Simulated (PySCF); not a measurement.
## Ionisation energy of Lr(91+) by level of theory

Lr(91+) [Ne] 3s2 → Lr(92+) [Ne] 3s1 [3s1/2^1, M_J = 1/2], as a difference of total energies. Calculation: PySCF 2.14, in an uncontracted even-tempered set (17 s from 43 bohr⁻², ratio 2.4; 15 p from 55 bohr⁻², ratio 2.4; 4 d from 180 bohr⁻², ratio 2.6; 4 f from 260 bohr⁻², ratio 2.6); the two-component X2C-1e Hamiltonian. Correlated levels: 1s2 frozen; the 50 highest virtual spinors dropped. "Screened" scales the spin-orbit matrix elements by Boettger's factors to mimic the two-electron term; Breit and QED terms are absent.

| method | ionisation energy (eV) |
| --- | --- |
| GHF (spin-free) | 16065.9 |
| GMP2 (spin-free) | 16068.7 |
| GHF (screened spin-orbit) | 16060.0 |
| GMP2 (screened spin-orbit) | 16064.2 |

Q: How much does correlation contribute at GMP2 (screened spin-orbit)?

A: 16064.2 − (16060.0) = 4.2 eV, measured against GHF (screened spin-orbit).

Breit and QED terms and the two-electron picture change are absent.

For comparison: 16000 ± 300 eV (theoretical estimate listed by NIST; NIST Atomic Spectra Database, ionization energies).
